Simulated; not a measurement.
Reactions of `CC=CI`.

Isolated molecules relaxed with PBE0-D4/def2-TZVP; ΔE leaves out vibrations. CCSD(T)/CBS is the MP2 limit (def2-TZVPP, def2-QZVPP) plus CCSD(T) − MP2 in def2-TZVPP, frozen cores. This one scheme is used for every species, atoms too. Double bonds are as drawn, so ΔE can hold a change between cis and trans. DFT in def2-TZVPP. B3LYP here is the variant with VWN-RPA as its local correlation; programs differ in this. No spin–orbit coupling; open shells (•) take unrestricted orbitals. Spin–orbit coupling would lower the free atoms: a little for C; strongly for I. Elements past krypton have def2 core potentials. Bonds to Br, Ga, Ge, I are less sure, by a few kJ/mol each and by 10 to 20 or more in all where they break to atoms, as the def2 sets lack core-valence functions. Scalar relativity is left out up to krypton. Each species was taken in one conformer, which may not be the lowest.

```csv
reaction,CCSD(T)/CBS(def2) (kJ/mol)
`C/C=C/I` → `C=CI` + `[CH2]` (triplet),448
`C/C=C/I` + `CNB[SiH3]` → `CN(C)B[SiH3]` + `C=CI`,37
`C/C=C/I` + `[SH][GaH2]` → `C/C=[CH]\[GaH][SH]` + HI,?
`C/C=C/I` + HBr → `Br/C=C/I` + CH₄,18
`C/C=C/I` → `C=CCI`,-3
`C/C=C/I` + `[AlH2][CH2][GeH3]` → `C[CH]([AlH2])[GeH3]` + `C=CI`,?
`C/C=C/I` → 3 C• + 5 H• + I•,?
`C/C=C/I` + H₂O → `O/C=C\I` + CH₄,17
`C/C=C/I` + H₂O → `C/C=C/O` + HI,30
`C/C=C/I` → `C=C(C)I`,-6
```

Problem. Fill in the missing values. (Best estimate.)

Solution. The program gave: `C/C=C/I` + `[SH][GaH2]` → `C/C=[CH]\[GaH][SH]` + HI: -39.0 kJ/mol; `C/C=C/I` + `[AlH2][CH2][GeH3]` → `C[CH]([AlH2])[GeH3]` + `C=CI`: +31.7 kJ/mol; `C/C=C/I` → 3 C• + 5 H• + I•: +3421.4 kJ/mol.

Largest T1 diagnostic: 0.014, for `CNB[SiH3]`.

Wall-clock times of runs on species here (2 to 15 atoms): PBE0-D4/def2-TZVPP single point (18 runs), 0.2 to 9 s each on 2 to 4 threads; CCSD(T)/def2-TZVPP single point (18 runs), 0.3 s to 9.9 min each on 2 to 4 threads, plus one NVIDIA H100 GPU for one of the runs. They ran on various AMD EPYC, Arm Neoverse and Intel Xeon processors (where recorded). Some hosts and some GPUs were shared, so the times are rough. The program was a development build.
